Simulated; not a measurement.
Species: Rn33+. Configuration: [Kr] 4d10 4f7.

Calculated with a radial shooting solver on a logarithmic mesh with Libxc functionals: scalar-relativistic Kohn-Sham, PBEsol, spin-polarised, spherical densities, finite nucleus; open shells are filled with parallel spins first (spin-orbit coupling, left out, can overturn this in heavy ions); Fermi nuclear charge, rms radius 5.6915 fm.

Energy parts (Ry):
part                        energy
total                  -45953.2346
kinetic                 52803.3855
electron-nucleus      -110655.7319
Hartree                 12634.1032
exchange-correlation     -734.9915

Orbitals (lengths in bohr, moments of r in powers of bohr; <r^-3> diverges for s and p1/2):
1s up: occ. 1; eigenvalue (Ry) -7327.346
1s down: occ. 1; eigenvalue (Ry) -7327.348
2s up: occ. 1; eigenvalue (Ry) -1404.712
2s down: occ. 1; eigenvalue (Ry) -1404.681
2p up: occ. 3; eigenvalue (Ry) -1204.894; <r^-3> 35840
2p down: occ. 3; eigenvalue (Ry) -1204.868; <r^-3> 35840
3s up: occ. 1; eigenvalue (Ry) -408.6985
3s down: occ. 1; eigenvalue (Ry) -408.0115
3p up: occ. 3; eigenvalue (Ry) -352.0880; <r^-3> 8515
3p down: occ. 3; eigenvalue (Ry) -351.3781; <r^-3> 8543
3d up: occ. 5; eigenvalue (Ry) -297.9145; <r^-3> 1001
3d down: occ. 5; eigenvalue (Ry) -297.3657; <r^-3> 1004
4s up: occ. 1; eigenvalue (Ry) -156.7016
4s down: occ. 1; eigenvalue (Ry) -155.7159
4p up: occ. 3; eigenvalue (Ry) -137.2673; <r^-3> 2398
4p down: occ. 3; eigenvalue (Ry) -136.3400; <r^-3> 2381
4d up: occ. 5; eigenvalue (Ry) -116.3848; <r^-3> 265.0
4d down: occ. 5; eigenvalue (Ry) -115.4649; <r^-3> 262.6
4f up: occ. 7; eigenvalue (Ry) -94.63387; <r^-3> 61.84
4f down: occ. 0; eigenvalue (Ry) -93.58211; <r^-3> 61.46

The highest occupied level is 4f up at -1287.6 eV. The electron density at the nucleus is 4.083e+06 e/bohr^3 (large components only). Summed over all electrons, <r^2> = 4.301 bohr^2, which gives a Langevin (diamagnetic) susceptibility term of -3.41 x 10^-6 cm^3/mol. The density falls to 0.001 e/bohr^3 at r = 1.11 bohr. For comparison, the ionisation energy in NIST's Atomic Spectra Database is 1310 eV (theoretical). In exact Kohn-Sham theory the highest level is minus the ionisation energy, but local and semilocal functionals leave it too shallow, through self-interaction and a potential that decays too fast; potentials with the right tail come closer. Spin moment in Bohr magnetons: 7.

Time and hardware: the calculation behind this took 0.19 s (wall time) on one thread (processor not recorded).
